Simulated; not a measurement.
Consider the formal exchange of groups at the Al–C bond: `C[CH](F)[AlH2]` + `C/C=C(\C)Br` → `C/C=[C](\[AlH2])Br` + `CC(C)F`.

Isolated molecules relaxed with PBE0-D4/def2-TZVP; ΔE leaves out vibrations. CBS: MP2 limit from def2 TZ/QZ plus the TZ coupled-cluster correction, frozen cores. Double bonds are as drawn, so ΔE can hold a change between cis and trans. Functionals use def2-TZVPP. B3LYP here is the variant with VWN-RPA as its local correlation; programs differ in this. For Br outer-core shells are correlated without core-valence functions, which leaves a few kJ/mol of doubt a bond. Scalar relativity is left out up to krypton.

Question: Is it downhill or uphill in electronic energy at CCSD(T)/CBS, and by how much? (An estimate is asked.)

Answer: Computed: Downhill: ΔE = -58.4 kJ/mol.

Question: What do these levels give: r2SCAN-D4, PBE0-D4, ωB97X-V, ωB97M-V, PBE, r2SCAN, B3LYP, HF/def2-TZVPP, MP2/def2-TZVPP, SCS-MP2/def2-TZVPP, SCS-MP2/def2-QZVPP, CCSD/CBS(def2)? (Best estimate.)

Answer: The calculation gave: r2SCAN-D4 -57.2, PBE0-D4 -53.7, ωB97X-V -55.0, ωB97M-V -55.4, PBE -49.6, r2SCAN -57.3, B3LYP -53.0, HF/def2-TZVPP -65.0, MP2/def2-TZVPP -58.1, SCS-MP2/def2-TZVPP -57.9, SCS-MP2/def2-QZVPP -57.8, CCSD/CBS(def2) -58.2 kJ/mol.

Largest T1 diagnostic among the species: 0.011.

From PBE to PBE0 (25 % exact exchange), in def2-TZVPP and without D4, ΔE moves by −3.7 kJ/mol. In def2-TZVPP, CCSD(T) changes the Hartree–Fock value by +6.3 kJ/mol (the triples alone add −0.3 kJ/mol) and MP2 changes it by +6.8 kJ/mol.

Wall-clock times of runs on species here (10 to 12 atoms): PBE0-D4/def2-TZVPP single point (4 runs), 2.5 to 4.5 s each on 2 to 4 threads; B97M-V/def2-TZVPP single point (2 runs), 8 to 13 s each on 2 threads; MP2/def2-QZVPP single point (4 runs), 21 to 38 s each on 2 to 4 threads; CCSD(T)/def2-TZVPP single point (4 runs), 69 s to 6.3 min each on 2 to 4 threads. The processor was Arm Neoverse V1 (where recorded). Some hosts were shared, and the program was a development build.
